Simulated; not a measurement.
`B[Si](B)(C)[SiH3]` + `N=CF` → `BN=CF` + `B[SiH](C)[SiH3]` at 500 K and 1 bar (cleavage of the B–Si bond).

Gas-phase electronic energies from the program, PBE0-D4/def2-TZVP geometries. CBS: MP2 limit from def2 TZ/QZ plus the TZ coupled-cluster correction, frozen cores. This one scheme is used for every species. One conformer a species, not always the lowest. Close contacts that the SMILES don't draw, and that count in the energies: H···B 1.31 Å in `B[Si](B)(C)[SiH3]`.

| species | CCSD(T)/CBS energy (Eh) | H − E (kJ/mol) | S (J/(mol·K)) |
| --- | --- | --- | --- |
| `B[Si](B)(C)[SiH3]` | -671.76307 | 340.5 | 470.3 |
| `N=CF` | -193.72220 | 108.9 | 274.9 |
| `BN=CF` | -219.13545 | 147.8 | 325.9 |
| `B[SiH](C)[SiH3]` | -646.38404 | 293.8 | 452.4 |

H − E and S are ideal-gas, rigid-rotor, harmonic terms from PBE0-D4/def2-TZVP, for one conformer and one mirror image of each species. 1 Eh = 2625.50 kJ/mol, R = 8.31446 J/(mol·K).

**Question.** By hand: ΔE, ΔH, ΔS and ΔG.

**Answer.** ΔE = (-219.13545) + (-646.38404) − (-671.76307) − (-193.72220) = -0.03422 Eh = -89.8 kJ/mol. Δ(H − E) = 147.8 + 293.8 − 340.5 − 108.9 = -7.8, so ΔH = -97.6 kJ/mol. ΔS = 325.9 + 452.4 − 470.3 − 274.9 = 33.1 J/(mol·K). ΔG = -97.6 − 500 × (33.1)/1000 = -114.1 kJ/mol.

**Question.** By hand: the equilibrium constant, and the temperature at which ΔG would vanish if ΔH and ΔS stayed fixed.

**Answer.** log₁₀ K = −ΔG/(RT ln 10) = 11.9. ΔH and −TΔS have one sign here, so there is no such temperature.

ΔH outweighs TΔS. A doubt of 5 kJ/mol in ΔE shifts log₁₀ K by 0.5 here. Other conformers and mirror images would add mixing entropy, several J/(mol·K) or more a flexible species. These are equilibria of isolated gas molecules and say nothing of rates. Largest T1 diagnostic: 0.015 (customary marks: 0.02 for closed shells, 0.045 for open ones).

Wall times of runs on species here (5 to 15 atoms): PBE0-D4/def2-TZVP relaxation (4 runs), 7 to 53 s each; PBE0-D4/def2-TZVP vibrational analysis (4 runs), 18 s to 3.2 min each. They ran on 2 to 4 threads of Arm Neoverse V1 or Arm Neoverse V2 (where recorded). Some hosts were shared, so the times are rough. The program was a development build.
